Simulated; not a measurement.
Reactions of C₃H₈AlF, SMILES `CC[CH](F)[AlH2]`.

Computed with an electronic-structure code on PBE0-D4/def2-TZVP structures; ΔE is electronic, products minus reactants. CCSD(T)/CBS is the MP2 limit (def2-TZVPP, def2-QZVPP) plus CCSD(T) − MP2 in def2-TZVPP, frozen cores. This one scheme is used for every species. Double bonds are as drawn, so ΔE can hold a change between cis and trans. Functionals use def2-TZVPP. For Br outer-core shells are correlated without core-valence functions, which leaves a few kJ/mol of doubt a bond. Scalar relativity is left out up to krypton. One conformer a species, not always the lowest.

```csv
reaction,PBE0-D4 (kJ/mol),MP2/CBS(def2) (kJ/mol)
`CC[CH](F)[AlH2]` + `NBO` → `OB[NH][AlH2]` + `CCCF`,-115,-124
`CC[CH](F)[AlH2]` + `C/C=C/S` → `C/C=C\[S][AlH2]` + `CCCF`,-155,-162
`CC[CH](F)[AlH2]` + `O=C(O)C(F)(F)F` → `COC(=O)C(F)(F)F` + `C[CH](F)[AlH2]`,39,43
`CC[CH](F)[AlH2]` + `OB(O)Br` → `COB(O)Br` + `C[CH](F)[AlH2]`,53,58
`CC[CH](F)[AlH2]` + `CC(=N)O` → `C/C(O)=[N]\[AlH2]` + `CCCF`,-123,-131
`CC[CH](F)[AlH2]` + `OB(O)S` → `CCSB(O)O` + `F[CH2][AlH2]`,7,4
`CC[CH](F)[AlH2]` + `CBC` → `C[B](C)[AlH2]` + `CCCF`,0,11
`CC[CH](F)[AlH2]` + `C=N` → `C=[N][AlH2]` + `CCCF`,-114,-118
`CC[CH](F)[AlH2]` + `CCOC` → `CCCCOC` + `F[CH2][AlH2]`,10,9
`CC[CH](F)[AlH2]` + `BCO[SiH3]` → `BCO[SiH2][AlH2]` + `CCCF`,-31,-14
```

(1) Give the CCSD(T)/CBS values in the same order. (An estimate is asked.)

Largest T1 diagnostic: 0.015, for `C=[N][AlH2]`.

Answers

(1) The calculation gave: -121, -151, 39, 54, -125, 8, 6, -113, 9, -21 kJ/mol.

Wall times of runs on species here (5 to 18 atoms): PBE0-D4/def2-TZVPP single point (24 runs), 0.8 to 7.5 s each on 2 to 4 threads, plus one NVIDIA H100 GPU for 3 of the runs; PBE0-D4/def2-TZVP vibrational analysis (18 runs), 11 s to 5.2 min each on 2 to 4 threads, plus one NVIDIA H100 GPU for one of the runs. They ran on various AMD EPYC, Arm Neoverse and Intel Xeon processors (where recorded). Some hosts and some GPUs were shared, and the program was a development build.
